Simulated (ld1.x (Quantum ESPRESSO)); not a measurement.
Building the RRKJ potential for hydrogen (LDA (PZ), scalar-relativistic).

ld1.x (Quantum ESPRESSO) 7.5 input, shortened:

```
&input
   title='H', zed=1., rel=1, dft='PZ', iswitch=3,
   config='1s1'
 /
 &inputp
   pseudotype=2, tm=.false., rho0=0.01, lloc=0,
   nlcc=.false.
 /
1
1S  1  0   1.00   0.00  0.70  0.70  0.0
 &test
   configts(1)='1s1'
 /
```

All-electron outer shells of the reference configuration (LDA (PZ), scalar-relativistic, ld1.x):

```
shell  level (eV)  outermost node (bohr)  outermost maximum (bohr)
   1s       -6.36                      –                      1.05
```

Problem. Does the generator finish with these settings?

Solution. Yes, a potential is produced and its reference levels are reproduced.

Problem. Estimate the cutoffs (Ry, on a coarse ladder) from which the occupation-weighted sum of valence levels, in a spherical-Bessel basis at the reference potential, stays within 10 and 1 mRy of its value at 400 Ry.

Solution. 30 Ry and 70 Ry.

Problem. Does the potential have ghost states?

Solution. No extra level below or beside the all-electron valence levels (s, p, d, f tested).

Run time: the run behind this took 0.24 s (wall time) on one thread (processor not recorded).
